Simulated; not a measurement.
All-electron atom: Th47+ in [Kr] 4d7 (the NIST ground configuration).

Method: non-relativistic Kohn-Sham, TPSS, spin-polarised, spherical densities, point nucleus; open shells are filled with parallel spins first (spin-orbit coupling, left out, can overturn this in heavy ions); meta-GGA in the generalised Kohn-Sham scheme; relativity is left out, which matters for an element this heavy; computed with a radial shooting solver on a logarithmic mesh with Libxc functionals.

Energy parts (eV):
| part | energy |
|---|---|
| total | -622375.87 |
| kinetic | 622307.06 |
| electron-nucleus | -1372532.71 |
| Hartree | 136769.93 |
| exchange-correlation | -8920.15 |

Orbitals (lengths in bohr, moments of r in powers of bohr; r(max) is where P^2 peaks):
orbital  occ.  eigenvalue (eV)   r(max)
1s down     1        -98237.91  0.01116
1s up       1        -98237.90  0.01116
2s up       1        -18795.42  0.06038
2s down     1        -18790.81  0.06038
2p up       3        -18238.74  0.04677
2p down     3        -18235.32  0.04676
3s up       1        -6302.255   0.1625
3s down     1        -6300.666   0.1625
3p up       3        -6040.354   0.1523
3p down     3        -6038.502   0.1523
3d up       5        -5558.849   0.1189
3d down     5        -5555.254   0.1190
4s up       1        -2916.243   0.3384
4s down     1        -2906.890   0.3384
4p up       3        -2795.804   0.3332
4p down     3        -2786.252   0.3333
4d up       5        -2580.314   0.3164
4d down     2        -2570.398   0.3165
5s up       0        -1670.133   0.6026
5s down     0        -1666.539   0.6035
5p up       0        -1611.398   0.6047
5p down     0        -1607.806   0.6056

The highest occupied level is 4d down at -2570.4 eV. Virial ratio -V/T = 2.00011. The electron density at the nucleus is 5.261e+05 e/bohr^3. Spin moment in Bohr magnetons: 3. The spin density at the nucleus is -4.647 e/bohr^3 (1s -0.076, 2s -7.554, 3s -5.768, 4s 8.751).

Timing: the run behind this took 0.15 s on one thread (processor not recorded).
